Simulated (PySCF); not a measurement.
B(F)(OH)2(NH3) (BFH₅NO₂), SMILES N.OB(O)F (of its parts, which are bonded in the computed structure), neutral, multiplicity 1.

The structure is a stationary point at B3LYP-D3(BJ)/def2-SVP. The structure was generated by enumeration; whether it is a known compound was not checked. One conformer was computed; it need not be the lowest.

Calculation: TDDFT-PBE/def2-SVPD (PySCF 2.14.0).

Vertical excitations. Gas-phase values at a fixed geometry.

Computed UV-visible absorptions:
| state | energy (eV) | λ (nm) | f | main pairs |
|---|---|---|---|---|
| S1 | 5.56 | 223 | 0.028 | HOMO→LUMO 100 % |
| S2 | 5.80 | 214 | 0.010 | HOMO−1→LUMO 100 % |
| S3 | 6.59 | 188 | 0.016 | HOMO−2→LUMO 100 % |
| S4 | 6.99 | 177 | 0.011 | HOMO→LUMO+1 97 % |
| S5 | 7.17 | 173 | 0.006 | HOMO−3→LUMO 99 % |
| S6 | 7.27 | 171 | 0.023 | HOMO−1→LUMO+1 95 % |
| S7 | 7.33 | 169 | 0.010 | HOMO→LUMO+2 95 % |
| S8 | 7.47 | 166 | 0.059 | HOMO−4→LUMO 93 % |
| S9 | 7.56 | 164 | 0.014 | HOMO−1→LUMO+2 92 % |
| S10 | 7.63 | 162 | 0.002 | HOMO→LUMO+3 98 % |
| T1 | 5.47 | 227 | 0 | HOMO→LUMO 100 % |
| T2 | 5.72 | 217 | 0 | HOMO−1→LUMO 100 % |
| T3 | 6.54 | 190 | 0 | HOMO−2→LUMO 100 % |
| T4 | 6.84 | 181 | 0 | HOMO→LUMO+1 98 % |
Triplets are in the Tamm–Dancoff approximation, which puts them higher than full response would, so one can lie above its singlet here.
